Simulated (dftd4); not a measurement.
C₇H₈CuN, triplet, at the geometry of the source list (the multiplicity is a formal guess); D4 for blyp run with dftd4 4.2.0.

dftd4 was given this input:
```
$ dftd4 mol.xyz --func blyp --charge 0 --json dftd4.json --noedisp

# file mol.xyz
17

Cu    -0.15700000    -0.05940000    -0.22970000
C     -2.08770000    -0.64720000    -0.99490000
C     -1.12710000    -1.60180000    -1.39060000
C     -0.17370000    -0.95050000    -2.20060000
C     -0.54490000     0.40630000    -2.30600000
C     -1.72780000     0.59380000    -1.56120000
H     -2.98270000    -0.84810000    -0.42900000
H     -1.16110000    -2.65790000    -1.17820000
H      0.64870000    -1.42200000    -2.71350000
H     -0.05480000     1.14980000    -2.91310000
H     -2.29980000     1.50530000    -1.50130000
C      2.20380000     0.85620000     3.28850000
N      1.44550000     0.56290000     2.16050000
C      0.81160000     0.31330000     1.21620000
H      2.13080000     1.92260000     3.50960000
H      3.24720000     0.59390000     3.10520000
H      1.82920000     0.28290000     4.13840000
```

The log (banner, timings and long lists left out):

```
                    ____  _____ _____     ____  _  _
      -------------|  _ \|  ___|_   _|---|  _ \| || |------------
     |             | | | | |_    | | ___ | | | | || |_           |
     |             | |_| |  _|   | ||___|| |_| |__   _|          |
     |             |____/|_|     |_|     |____/   |_|            |
     |             ===================================           |
     |            E. Caldeweyher, S. Ehlert & S. Grimme          |
     |          Mulliken Center for Theoretical Chemistry        |
     |                    University of Bonn                     |
      -----------------------------------------------------------

Rational (Becke-Johnson) damping: blyp-D4-ATM
---------------------
  s6         1.0000
  s8         2.3408
  s9         1.0000
  a1         0.4449
  a2         4.0933
 alp        16.0000
--------------------

Dispersion energy:      -3.5813155310580E-02 Eh

[Info] JSON dump of results written to 'dftd4.json'
```
